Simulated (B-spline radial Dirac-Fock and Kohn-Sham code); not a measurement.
**Magnetic form factor of the 4d shell of Cm⁵⁶⁺**

System: the Cm⁵⁶⁺ ion, configuration [Kr] 4d4.

The computed values come from a radial B-spline solver: Dirac-Fock orbitals of the configuration average with a finite nucleus. ⟨j_K⟩ is the integral of the 4d radial density with the spherical Bessel function j_K(4πsr), s = sin θ/λ.

| s (Å⁻¹) | ⟨j0⟩ | ⟨j2⟩ | ⟨j4⟩ |
| --- | --- | --- | --- |
| 0 | 1.0000 | 0.0000 | 0.0000 |
| 0.05 | 0.9982 | 0.0007 | 0.0000 |
| 0.06 | 0.9974 | 0.0010 | 0.0000 |
| 0.08 | 0.9955 | 0.0018 | 0.0000 |
| 0.09 | 0.9943 | 0.0023 | 0.0000 |
| 0.11 | 0.9914 | 0.0034 | 0.0000 |
| 0.13 | 0.9881 | 0.0048 | 0.0000 |
| 0.16 | 0.9820 | 0.0072 | 0.0000 |
| 0.19 | 0.9747 | 0.0101 | 0.0000 |
| 0.22 | 0.9662 | 0.0134 | 0.0001 |
| 0.26 | 0.9530 | 0.0186 | 0.0001 |
| 0.31 | 0.9338 | 0.0261 | 0.0002 |
| 0.37 | 0.9069 | 0.0366 | 0.0005 |
| 0.44 | 0.8706 | 0.0504 | 0.0010 |
| 0.53 | 0.8172 | 0.0704 | 0.0020 |
| 0.63 | 0.7506 | 0.0945 | 0.0038 |
| 0.75 | 0.6636 | 0.1245 | 0.0072 |
| 0.89 | 0.5572 | 0.1584 | 0.0131 |
| 1.06 | 0.4290 | 0.1941 | 0.0235 |
| 1.27 | 0.2847 | 0.2244 | 0.0407 |
| 1.51 | 0.1524 | 0.2361 | 0.0644 |

Radial moments of the shell: ⟨r²⟩ = 0.09626, ⟨r⁴⟩ = 0.01350, ⟨r⁶⟩ = 0.002470 in powers of bohr.
